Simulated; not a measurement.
Computed with an electronic-structure code on PBE0-D4/def2-TZVP structures; ΔE is electronic, products minus reactants. CCSD(T)/CBS is the MP2 limit (def2-TZVPP, def2-QZVPP) plus CCSD(T) − MP2 in def2-TZVPP, frozen cores. This one scheme is used for every species. DFT in def2-TZVPP. One conformer a species, not always the lowest.

Reaction (substitution at a C–O bond): `N=C(O)F` + silanol → `N=C(F)O[SiH3]` + H₂O

```json
{"level": "r2SCAN-D4", "ΔE (eV)": "0.25"}
{"level": "SCS-MP2/def2-QZVPP", "ΔE (eV)": "0.20"}
```

Problem. What does CCSD(T)/CBS give? (An estimate is asked.)

Solution. The program gave: +0.17 eV. The listed levels differ from it by 0.08, 0.03 eV.

Largest T1 diagnostic among the species: 0.013.

The D4 term adds −0.07 eV with B3LYP and −0.04 eV with PBE0; it sums over pairs of atoms, weighted by their polarisabilities, and B3LYP, whose exchange is more repulsive, gets the larger term. In def2-TZVPP, CCSD(T) changes the Hartree–Fock value by −0.09 eV (the triples alone add −0.01 eV) and MP2 changes it by −0.08 eV.

B3LYP here is the variant with VWN-RPA as its local correlation; programs differ in this.

CCSD(T)/CBS has its own doubt, a few kJ/mol and more with outer-core shells, so smaller differences from it don't rank the levels.

Wall-clock times of runs on species here (3 to 9 atoms): PBE0-D4/def2-TZVPP single point (4 runs), 0.2 to 7.5 s each; PBE0-D4/def2-TZVP vibrational analysis (4 runs), 0.8 s to 3.4 min each. They ran on 2 threads of Arm Neoverse V2 or Intel Xeon Platinum 8488C (where recorded). Some hosts were shared with other jobs. The program was a development build.
